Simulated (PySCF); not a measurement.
## Telling isomers of C₉H₉FO₂ apart by NMR

PySCF 2.14.0 with density-fitted response routines calculation with coordinates at the PBE0-D3(BJ)/def2-SVP level, J: B3LYP/pcJ-1 (spin–dipole term left out of most H,H and C,H couplings) and NMR shieldings at PBE0/pcSseg-1/GIAO; non-relativistic Hamiltonian, one computed conformer, equivalent nuclei averaged, isolated molecule.

Scale: TMS for ¹H and ¹³C (reference shieldings calculated alike). Multiplet labels drop J under 1 Hz and among equivalent protons, and merge close values. Unscaled 3J(H,H) run several per cent high. One-bond C–F couplings are unscaled and too large by tens of Hz. Shifts are as computed. Against solution values, carbons near 30 ppm lie about +2 ppm off and those near 130 ppm about +5 ppm. Of 1309 compounds with measured shifts, 239 miss one by over three times the rms of a fit or turn the order of signals round; such compounds aren't used in these exercises.

(1) Tabulate the signals of `CCOC(=O)c1cccc(F)c1`, `CCOC(=O)c1ccccc1F` and their relative energies.

(2) What is the quickest way to tell CCOC(=O)c1cccc(F)c1 from CCOC(=O)c1ccccc1F?

## Answers

(1) 
```json
{"SMILES": "CCOC(=O)c1cccc(F)c1", "carbon types": "3×C 4×CH 1×CH2 1×CH3", "δC": "169.9, 168.4, 136.3, 135.0, 131.8, 125.4, 121.8, 61.8, 15.3", "δH": "8.22 (dd, 1H), 7.88 (ddd, 1H), 7.56 (td, 1H), 7.31 (ddd, 1H), 4.13 (q, 2H), 1.48 (t, 3H)", "E rel. (kcal/mol)": "0.0"}
{"SMILES": "CCOC(=O)c1ccccc1F", "carbon types": "3×C 4×CH 1×CH2 1×CH3", "δC": "170.6, 168.9, 141.1, 140.5, 127.9, 122.0, 121.5, 61.2, 15.7", "δH": "8.52 (ddd, 1H), 7.58 (m, 1H), 7.31 (dd, 1H), 7.18 (dd, 1H), 4.39 (q, 2H), 1.37 (t, 3H)", "E rel. (kcal/mol)": "3.2"}
```

Energies are electronic energies at PBE0/pcSseg-1 on these geometries, without zero-point or thermal terms, each for the one conformer computed, which needn't be the lowest.

(2) Both give the same number of carbon signals, with the same numbers of each carbon type, so the positions decide. The first has a substituted aromatic carbon (C) at 136.3 ppm, the second a substituted aromatic carbon (C) at 121.5 ppm. Their most deshielded carbons lie at 169.9 and 170.6 ppm.

Wall times with 21 atoms in the input: PBE0/pcSseg-1 NMR shielding (2 runs), 32 to 69 s each; B3LYP/pcJ-1 indirect spin-spin coupling (2 runs), 87 s to 3.4 min each. They ran on 2 threads of AMD EPYC or AMD EPYC 9R14. Each time covers all that its run computed. The hosts were shared, so the times are rough.
